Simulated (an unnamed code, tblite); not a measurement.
GaEt3 adduct: gap (eV) at several levels, gas phase, relaxed structures; the unnamed code, xTB through tblite. The structures are stationary points that may keep the symmetry of their start.

| species | state | geometry | GFN1-xTB | GFN2-xTB | PBE-D4/def2-SVP | PBE-D4/def2-TZVP | PBE0-D4/def2-SVP |
| --- | --- | --- | --- | --- | --- | --- | --- |
| Ga(PH3)Et3 (C6H18GaP) | singlet | r2SCAN-D4/def2-SVP | 4.25 | 3.40 | 4.57 | 4.38 | 6.68 |
| Ga(THF)Et3 (C10H23GaO) | singlet | PBE-D4/def2-SVP | 5.96 | 6.20 | 5.04 | 4.80 | 7.16 |
| Ga(NH2tBu)Et3 (C10H26GaN) | singlet | PBE-D4/def2-SVP | 5.78 | 6.27 | 4.60 | 4.28 | 6.68 |

Question: Estimate the column for PBE0-D4/def2-TZVP.

Answer: Ga(PH3)Et3 (C6H18GaP) 6.45; Ga(THF)Et3 (C10H23GaO) 6.81; Ga(NH2tBu)Et3 (C10H26GaN) 6.26.

Over the 3 species that have every level, the mean is 5.33 at GFN1-xTB, 5.29 at GFN2-xTB, 4.74 at PBE-D4/def2-SVP, 4.49 at PBE-D4/def2-TZVP, 6.84 at PBE0-D4/def2-SVP, 6.50 at PBE0-D4/def2-TZVP. Orbital gaps grow with the share of exact exchange and aren't one observable across functionals.
